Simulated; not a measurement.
Reactions of C3H3NO, SMILES `CC(=O)C#N`.

Program: an electronic-structure code. Geometries: PBE0-D4/def2-TZVP. ΔE: electronic, gas phase. CBS: MP2 limit from def2 TZ/QZ plus the TZ coupled-cluster correction, frozen cores. Small cases extrapolate CCSD(T) itself. Functionals use def2-TZVPP. Open shells (•) are unrestricted, without spin–orbit coupling. Spin–orbit coupling would lower the free atoms: a little for C, O. One conformer a species, not always the lowest.

| reaction | CCSD/CBS(def2) (kJ/mol) | r2SCAN-D4 (kJ/mol) |
| --- | --- | --- |
| `CC(=O)C#N` → `C#COC=N` | 212 | 207 |
| `CC(=O)C#N` + `OBF` → `CC(=O)OBF` + `C#N` | -17 | -15 |
| `CC(=O)C#N` + H₂ → `N#CC=O` + CH₄ | -32 | -24 |
| `CC(=O)C#N` + `O=CO` → `N#COC=O` + `CC=O` | 105 | 101 |
| `CC(=O)C#N` + `B1CC[SiH2]1` → `C[SiH]1BCC1` + `N#CC=O` | 0 | 4 |
| `CC(=O)C#N` + `O=CCO` → `COCC=O` + `N#CC=O` | 95 | 102 |
| `CC(=O)C#N` → `N#CC=O` + `[CH2]` (triplet) | 463 | 458 |
| `CC(=O)C#N` → `C=C1N=C1O` | 203 | 177 |
| `CC(=O)C#N` → 3 C• + 3 H• + N• + O• | 3536 | 3650 |
| `CC(=O)C#N` + H₂O → `CC(=O)O` + `C#N` | -52 | -58 |

Give the CCSD(T)/CBS values in the same order. (Estimate.)

Computed: 210, -16, -29, 106, -1, 96, 475, 200, 3630, -50 kJ/mol.

Largest T1 diagnostic: 0.017, for `N#COC=O`.

Extrapolated directly: `CC(=O)C#N` → 3 C• + 3 H• + N• + O•.

Wall times of runs on species here: PBE0-D4/def2-TZVP vibrational analysis (18 runs), 0.15 s to 2.9 min each. They ran on 2 to 4 threads of various AMD EPYC and Arm Neoverse processors (where recorded), plus one NVIDIA H100 GPU for one of the runs. Some shared hosts and GPUs; development build.
